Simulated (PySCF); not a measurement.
3,3-difluorocyclobutene (C4H4F2), SMILES FC1(F)C=CC1. Atoms are numbered in the order given.

```xyz
10

F      0.0229     1.1915     1.0883
C      0.0232     0.3794     0.0000
F      0.0229     1.1915    -1.0883
C      1.0550    -0.7252     0.0000
C      0.1119    -1.6816     0.0000
C     -1.0745    -0.7236     0.0000
H      2.1462    -0.7132     0.0000
H      0.1587    -2.7730     0.0000
H     -1.7055    -0.7273    -0.9028
H     -1.7055    -0.7273     0.9028
```

Geometry optimised at B3LYP-D3(BJ)/def2-SVP.

The numbers are results of M06-2X/def2-TZVP (PySCF), not measurements.

ESP charges are fitted to the potential on shells at 1.4 to 2.0 van der Waals radii. Atomic charges (e):

```csv
atom,ESP fit,meta-Löwdin,IAO
F1,-0.27,[?],-0.31
C2,0.72,0.58,0.60
F3,-0.27,[?],-0.31
C4,-0.41,[?],-0.19
C5,0.00,-0.08,-0.11
C6,-0.45,[?],-0.29
H7,0.22,[?],0.16
H8,0.15,0.13,0.16
H9,0.16,0.12,0.15
H10,0.16,0.12,0.15
```

Question: What belongs in the gaps? (Estimate from the structure and the level; the computed values follow.)

Answer: 
- F1, meta-Löwdin: -0.30
- F3, meta-Löwdin: -0.30
- C4, meta-Löwdin: -0.16
- C6, meta-Löwdin: -0.23
- H7, meta-Löwdin: 0.13

Computed Mayer and Wiberg (Löwdin basis) orders of the bonds:
```csv
bond,Mayer,Wiberg
F1–C2,1.04,1.69
C2–F3,1.04,1.69
C2–C4,1.05,1.12
C4–C5,1.85,1.98
C2–C6,0.99,1.08
C5–C6,1.00,1.17
C4–H7,0.93,0.87
C5–H8,0.93,0.88
C6–H9,0.94,0.86
C6–H10,0.94,0.86
```
